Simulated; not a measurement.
Ideal-gas functions of CH$_{3}$ClOSSi (`S[Si@H]1O[C@@H]1Cl`) at 800 K and 1 bar, from a frequency run at PBE0-D4/def2-TZVP.

Molar mass 126.64 g/mol, point group C1 (symmetry number 1), electronic degeneracy 1, moments of inertia 49.927, 480.978, 492.964 u Å². Harmonic wavenumbers (cm⁻¹, unscaled): 90, 135, 171, 232, 395, 519, 606, 661, 744, 754, 818, 857, 1055, 1105, 1270, 2277, 2712, 3159.

Use S(trans) = R[1.5 ln M + 2.5 ln T − 1.1517]; rotational temperatures θ = 24.2544 K / I; S(rot) = R[ln(√π/σ · √(T³/θAθBθC)) + 1.5]; for each mode x = 1.438777 ν̃/T, S = R[x/(eˣ − 1) − ln(1 − e⁻ˣ)] and H = RT x/(eˣ − 1); 1 cm⁻¹ = 0.0119627 kJ/mol; R = 8.31446 J/(mol·K).

**Question.** By hand: the entropy, in J/(mol·K).

**Answer.** Translation 189.8. Rotation: θ = 0.4858, 0.0504, 0.0492 K, giving 128.5. Vibration, mode by mode: 23.46, 20.10, 18.15, 15.64, 11.33, 9.18, 8.00, 7.35, 6.49, 6.39, 5.82, 5.49, 4.13, 3.85, 3.05, 0.72, 0.37, 0.19, in all 149.7. Electronic 0.0. Sum 468.0 J/(mol·K).

**Question.** By hand: H − E and G − E in kJ/mol, counted from the electronic energy.

**Answer.** Zero-point energy ½ × 17560 × 0.0119627 = 105.0; thermal vibration 57.7; translation, rotation and pV give 4 RT = 26.6. H − E = 189.3 kJ/mol, and G − E = 189.3 − 800 × 468.0/1000 = -185.1 kJ/mol.

Vibration gives 32 % of the entropy, 43.6 J/(mol·K) of it from the modes under 150 cm⁻¹: soft modes count most, and the harmonic formula is weakest for them. The sum counts one conformer and one mirror image; others add a mixing term.

Wall times of runs on this molecule (8 atoms): PBE0-D4/def2-TZVP relaxation, 42 s; PBE0-D4/def2-TZVP vibrational analysis, 1.8 min. They ran on 4 threads of Arm Neoverse V2. The hosts were shared, and the program was a development build.
